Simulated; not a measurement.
Values are calculated unless marked as measured or tabulated.
All-electron atom: Rn I in [Rn].

Code: a radial shooting solver on a logarithmic mesh with Libxc functionals. Model: Dirac Kohn-Sham, revPBE, spin-unpolarised, spherical densities, finite nucleus; Fermi nuclear charge, rms radius 5.6915 fm.

Energy parts (hartree):
total: -23612.4347
kinetic: 27970.8978
electron-nucleus: -60153.7175
Hartree: 8995.1009
exchange-correlation: -424.7160

Orbitals (lengths in bohr, moments of r in powers of bohr; r(90%) holds 90 % of the orbital's charge):
orbital  occ.  eigenvalue (hartree)   <1/r>       <r^4>  r(90%)  small-component weight
1s1/2       2             -3614.559   109.2   2.787e-07  0.0277                1.09e-01
2s1/2       2             -657.6075   27.24  0.00003908  0.0985                2.53e-02
2p1/2       2             -633.0258   27.20  0.00002275  0.0857                2.55e-02
2p3/2       4             -531.9544   21.08  0.00003892  0.0982                2.21e-02
3s1/2       2             -161.2478   9.968    0.001400   0.240                8.60e-03
3p1/2       2             -150.0198   9.882    0.001201   0.231                8.56e-03
3p3/2       4             -127.1601   8.274    0.001780   0.255                7.57e-03
3d3/2       4             -108.8169   8.175    0.001149   0.229                7.46e-03
3d5/2       6             -104.0303   7.830    0.001290   0.236                7.20e-03
4s1/2       2             -38.42856   4.253     0.02967   0.511                3.03e-03
4p1/2       2             -33.46459   4.144     0.03081   0.517                2.93e-03
4p3/2       4             -27.71951   3.590     0.04451   0.566                2.55e-03
4d3/2       4             -19.65831   3.400     0.04926   0.583                2.34e-03
4d5/2       6             -18.58775   3.279     0.05478   0.599                2.25e-03
4f5/2       6              -8.06667   2.975     0.07014   0.635                1.90e-03
4f7/2       8              -7.80795   2.929     0.07409   0.644                1.86e-03
5s1/2       2              -7.36576   1.820      0.6247    1.09                8.81e-04
5p1/2       2              -5.56628   1.704      0.7972    1.16                7.92e-04
5p3/2       4              -4.36696   1.501       1.187    1.28                6.69e-04
5d3/2       4              -1.78362   1.248       2.617    1.56                4.81e-04
5d5/2       6              -1.62137   1.203       3.002    1.62                4.54e-04
6s1/2       2              -0.79428  0.6978       23.38    2.70                1.67e-04
6p1/2       2              -0.37808  0.5789       52.88    3.31                1.15e-04
6p3/2       4              -0.24778  0.4928       100.9    3.88                8.39e-05

The highest occupied level is 6p3/2 at -6.742 eV. The electron density at the nucleus is 3.762e+06 e/bohr^3. For comparison, the ionisation energy in NIST's Atomic Spectra Database is 10.749 eV (measured). In exact Kohn-Sham theory the highest level is minus the ionisation energy, but local and semilocal functionals leave it too shallow, through self-interaction and a potential that decays too fast; potentials with the right tail come closer. The density falls to 0.001 e/bohr^3 at r = 4.58 bohr. Summed over all electrons, <r^2> = 76.41 bohr^2, which gives a Langevin (diamagnetic) susceptibility term of -60.5 x 10^-6 cm^3/mol.

The calculation behind this took 0.26 s of wall time on one thread (processor not recorded).
